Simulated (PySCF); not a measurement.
C5H8O2.
SMILES: `COC(=O)C1CC1`

Torsions of this conformer, `[CH3:1][O:2][C:3](=[O:4])[CH:5]1[CH2:6][CH2:7]1`: C1–O2–C3–O4 0°, O2–C3–C5–C6 -148°.

The closed-shell ground state was solved at several levels (PySCF, density fitting, gas phase, non-relativistic). Isolated species at its PBE0-D3(BJ)/def2-TZVP geometry (one conformer only).

| level | basis functions | HOMO (eV) | LUMO (eV) | gap (eV) | dipole (D) |
| --- | --- | --- | --- | --- | --- |
| PBE0/pcSseg-2 | 364 | -8.02 | 0.31 | 8.33 | 1.70 |
| B97-2/pcSseg-2 | 364 | -7.70 | 0.25 | 7.95 | 1.70 |
| wB97X-D/pcSseg-2 | 364 | -9.95 | 2.17 | 12.12 | 1.72 |

Problem. What might KT3/pcSseg-2 (364 basis functions) give for the same quantities?

Solution. HOMO -6.49 eV, LUMO -0.72 eV, gap 5.77 eV, dipole 1.64 D.

Problem. Over all these levels, which gives the widest orbital gap and which the narrowest?

Solution. wB97X-D/pcSseg-2 (range-separated hybrid) has the widest, 12.12 eV, and KT3/pcSseg-2 (GGA) the narrowest, 5.77 eV. From the narrowest to the widest the HOMO moves by -3.46 eV and the LUMO by +2.89 eV.

Problem. In the pcSseg-2 basis, how does the gap go with the fixed share of exact exchange?

Solution. KT3 (0 %) 5.77 eV; B97-2 (21 %) 7.95 eV; PBE0 (25 %) 8.33 eV. Each rise in the share widens the gap here.

Problem. How far do the dipole and the HOMO energy spread over the levels?

Solution. The dipole runs from 1.64 to 1.72 D (mean 1.69 D) and the HOMO from -9.95 to -6.49 eV.

Wall time of the runs with 15 atoms in the input: B97-2/pcSseg-2 NMR shielding, 63 s; PBE0/pcSseg-2 NMR shielding, 71 s; KT3/pcSseg-2 NMR shielding, 77 s; wB97X-D/pcSseg-2 NMR shielding, 81 s. They ran on one thread of Arm Neoverse V2. The times give a sense of scale, and aren't a controlled comparison. The hosts were shared, so the times are rough.
